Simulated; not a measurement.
Spin states of [Ta(O)F2]+ ([O]=[Ta+]([F])[F]). Each multiplicity (1, 3) was relaxed separately from this start (or a copy with other small noise):

```xyz
4

Ta     0.2530     0.5207     0.1812
O      1.4655    -0.6422    -0.3762
F     -0.7755    -0.4904     1.4350
F     -0.9430     0.6119    -1.2399
```

Charge 1. Energies are electronic, without zero-point terms. Only these multiplicities were tried. The multiplicity alone is fixed; the spatial state is the one that the search reached.

Problem. What spin state does PBE0/def2-TZVP with def2 ECPs (unrestricted) prefer here?

Solution. Singlet < triplet. The singlet lies lowest; the triplet follows 56.4 kcal/mol above it.

| state | ΔE (kcal/mol) | <S²> | point group | bonding | Hessian |
|---|---|---|---|---|---|
| singlet | 0.0 | 0.00 | Cs | same bonds, pyramidal, angles summing to 318° | minimum |
| triplet | 56.4 | 2.00 | C2v | same bonds, trigonal planar | minimum |

- singlet: distances Ta1–O2 1.674 Å, Ta1–F3 1.816 Å, Ta1–F4 1.816 Å; angles at Ta1 105, 105, 109°.
- triplet: distances Ta1–O2 1.883 Å, Ta1–F3 1.806 Å, Ta1–F4 1.806 Å; angles at Ta1 118, 118, 125°.

Spin–orbit coupling is left out, which matters for heavy atoms.
